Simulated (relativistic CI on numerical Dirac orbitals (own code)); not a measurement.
What each ingredient does to the levels of Cn LXV

Base calculation: Dirac-Coulomb-Breit CI, orbitals from a KLI potential per configuration, model QED (radiative potential, 1s self-energy scaled to tabulated hydrogen-like ionisation energies up to Z = 110 and extrapolated), unscaled Slater integrals.

Configurations in the expansion (outside the closed core [Ar] 3d10): 4s²4p⁶4d¹⁰4f², 4s²4p⁶4d⁹4f³, 4s²4p⁵4d¹⁰4f³, 4s²4p⁶4d¹⁰4f5s, 4s²4p⁶4d¹⁰4f5p, 4s²4p⁶4d¹⁰5s², 4s4p⁶4d¹⁰4f³, 4s²4p⁶4d⁹4f²5s, 4s²4p⁶4d¹⁰5s5p, 4s²4p⁶4d¹⁰4f5d, 4s²4p⁶4d⁹4f²5p, 4s²4p⁶4d¹⁰4f5f, 4s²4p⁶4d¹⁰4f5g, 4s²4p⁶4d¹⁰5p5d, 4s²4p⁵4d¹⁰4f²5s, 4s²4p⁶4d¹⁰4f6s, 4s²4p⁶4d¹⁰4f6p, 4s²4p⁶4d¹⁰4f6d, 4s²4p⁶4d¹⁰4f6g, 4s4p⁶4d¹⁰4f5s², 4s²4p⁶4d¹⁰4f7s, 4s²4p⁶4d¹⁰5s5d, 4s²4p⁶4d⁹5s²5d, 4s²4p⁶4d¹⁰5p², 4s²4p⁶4d⁹5s5p², 4s²4p⁶4d¹⁰5d², 4s²4p⁶4d⁹5s5d². Double excitations out of closed p, d and f shells are left out; levels of such configurations are missing from the list, as are those of other unlisted configurations, and high levels can miss mixing partners.

Variants: (1) only the first 3 configurations; (2) one mean potential for all configurations. Shifts of the energy above 4s²4p⁶4d¹⁰4f² ³H4, in eV, for the lowest level and the first level of each name with at least 55 % of one term (blank where a level changes its place among those of its configuration and J or its character, or is not in the variant):

```
            Level     Base    Δ(1)    Δ(2)
4s²4p⁶4d¹⁰4f² ³H4    0.000   0.000   0.000
4s²4p⁶4d¹⁰4f² ³F2    6.784  +0.012  -0.001
4s²4p⁶4d¹⁰4f² ³P0   24.524  +0.069  -0.002
4s²4p⁶4d¹⁰4f² ³H5   44.899  -0.005  +0.008
4s²4p⁶4d¹⁰4f² ³F3   48.788   0.000  +0.008
4s²4p⁶4d¹⁰4f² ¹I6   56.699  +0.008  +0.008
4s²4p⁶4d¹⁰4f² ³P1   62.203  +0.022  +0.006
4s²4p⁶4d¹⁰4f² ³H6   93.672  -0.003  +0.016
4s²4p⁶4d¹⁰4f² ³F4   94.832  +0.002  +0.016
4s²4p⁶4d¹⁰4f² ¹S0  122.077  +0.087  +0.014
4s²4p⁶4d⁹4f³ ⁵G°2  396.105  +0.082  -0.354
```

At this charge energies of transitions that change n are usually good to better than 1 %, and those within a shell (Δn = 0) to a few per cent.

Ionisation energy from the two ground configurations alone: base 4258.45 eV.

LS names give the leading component of a level, which can be under half, so a name can repeat, a term be missing and a line seem to break the LS rules.

Time and hardware: 3 timed runs behind this took 0.5 to 2.2 s of wall time each, on one thread of Intel Xeon 6975P-C (Granite Rapids). The hosts were shared, so the times are rough.
